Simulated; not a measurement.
All-electron atom: Pa XXVIII in [Kr] 4d10 4f14 5s2 5p2.

Method: scalar-relativistic Kohn-Sham, SCAN, spin-polarised, spherical densities, finite nucleus; open shells are filled with parallel spins first (spin-orbit coupling, left out, can overturn this in heavy ions); meta-GGA in the generalised Kohn-Sham scheme; Fermi nuclear charge, rms radius 5.6995 fm; computed with a radial shooting solver on a logarithmic mesh with Libxc functionals.

Energy parts (eV):
total: -731706.14
kinetic: 856976.34
electron-nucleus: -1802083.95
Hartree: 225277.76
exchange-correlation: -11876.28

Orbitals (lengths in bohr, moments of r in powers of bohr; r(max) is where P^2 peaks):
orbital,occ.,eigenvalue (eV),r(max),<r^4>
1s up,1,-113745.8,0.008288,2.078e-07
1s down,1,-113745.1,0.008288,2.078e-07
2s up,1,-21803.22,0.04908,0.00002854
2s down,1,-21802.80,0.04909,0.00002854
2p up,3,-18308.08,0.04183,0.00002570
2p down,3,-18307.45,0.04183,0.00002570
3s up,1,-6023.128,0.1387,0.001002
3s down,1,-6022.626,0.1387,0.001002
3p up,3,-5045.027,0.1411,0.001186
3p down,3,-5044.454,0.1411,0.001186
3d up,5,-4179.963,0.1155,0.0009148
3d down,5,-4179.317,0.1155,0.0009146
4s up,1,-2037.631,0.3086,0.01986
4s down,1,-2036.972,0.3088,0.01987
4p up,3,-1714.014,0.3285,0.02696
4p down,3,-1713.470,0.3287,0.02689
4d up,5,-1382.199,0.3310,0.03298
4d down,5,-1381.312,0.3312,0.03278
4f up,7,-1031.380,0.2869,0.03486
4f down,7,-1030.077,0.2868,0.03441
5s up,1,-924.1699,0.6208,0.2709
5s down,1,-917.4682,0.6197,0.2689
5p up,2,-809.7478,0.6756,0.3754

The highest occupied level is 5p up at -809.75 eV. Spin moment in Bohr magnetons: 2. The electron density at the nucleus is 6.297e+06 e/bohr^3 (large components only). The spin density at the nucleus is -18.06 e/bohr^3 (1s -11.97, 2s 5.68, 3s 24.94, 4s 49.18, 5s -85.89).

Empty levels of this run are not shown, since the potential may be unsettled where no density lies.

The calculation behind this took 0.21 s on one thread (processor not recorded).
